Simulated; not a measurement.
Br32+, configuration [He] 2s1. Calculated with a radial shooting solver on a logarithmic mesh with Libxc functionals: non-relativistic Kohn-Sham, PBE, spin-polarised, spherical densities, point nucleus; open shells are filled with parallel spins first.

Normalised radial functions P(r) = r R(r), r in bohr:

```
   r/bohr * 1s up, o 2s up (the largest magnitude, 4.31, reaches the edge; | marks zero, & curves that meet)
 0.002114                             | o  *
 0.002562                             | o   *
 0.003104                             | o    *
 0.003761                             |  o    *
 0.004557                             |  o      *
 0.005521                             |   o       *
 0.006637                             |    o        *
 0.008042                             |    o          *
 0.009744                             |     o           *
  0.01181                             |      o            *
  0.01431                             |      o              *
  0.01733                             |       o               *
    0.021                             |       o                 *
  0.02545                             |       o                  *
  0.03083                             |      o                   *
  0.03736                             |     o                   *
  0.04527                             |   o                   *
  0.05485                             |o                   *
  0.06646                          o  |                *
  0.08053                      o      |            *
  0.09758                  o          |        *
   0.1182               o             |    *
   0.1421             o               |  *
   0.1722             o               |*
   0.2086                o            *
   0.2528                   o         *
   0.3063                       o     *
   0.3712                          o  *
   0.4497                            o*
   0.5449                             &
```

1s up: eigenvalue -15673.2 eV, 0 radial nodes, <r> = 0.0434 bohr, 90 % of the charge inside 0.0771 bohr. 2s up: eigenvalue -3744.2 eV, 1 radial node at r = 0.0581 bohr, <r> = 0.178 bohr, 90 % of the charge inside 0.271 bohr.

Run time: the calculation behind this took 0.07 s of wall time on one thread (processor not recorded).
